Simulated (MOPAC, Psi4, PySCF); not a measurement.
Two rigid molecules brought together: C2H7AlO ··· H3N (SMILES [CH3][Al]([CH3])[OH] and N). Monomers: optimised at B3LYP-D3(BJ) (def2-TZVP), held rigid. Orientation: lowest of the rigid-body minima from ten starts at GFN2-xTB (searched outside a hard wall at short contacts). R is the distance of the centres of mass, along which the second monomer moves. The shortest distances reach bonding range, where SAPT0 and rigid monomers are unreliable. The table gives interaction energies.

```tsv
R / Å	A	B	C
1.91	8.25	-19.55	70.74
2.14	-38.56	-68.51	-1.44
2.32	-45.58	-73.72	-10.02
2.49	-43.40	-68.57	-7.19
2.68	-37.52	-58.93	-3.02
3.00	-26.89	-42.39	-0.42
3.34	-18.05	-28.77	-0.43
3.80	-10.31	-16.92	0.12
4.54	-4.32	-7.73	1.02
5.55	-1.64	-2.86	0.76
6.80	-0.64	-0.87	0.41
```

Energies in kJ/mol.

Task: Assign the columns to these levels of theory: Psi4 1.11 with B3LYP/def2-TZVP, counterpoise-corrected; PM6, restricted, heats of formation (MOPAC); restricted B3LYP/LANL2DZ, with its core potentials past Ne, no counterpoise correction (PySCF 2.14.0).

Result: A is B3LYP/def2-TZVP; B is RKS-B3LYP/LANL2DZ; C is PM6.
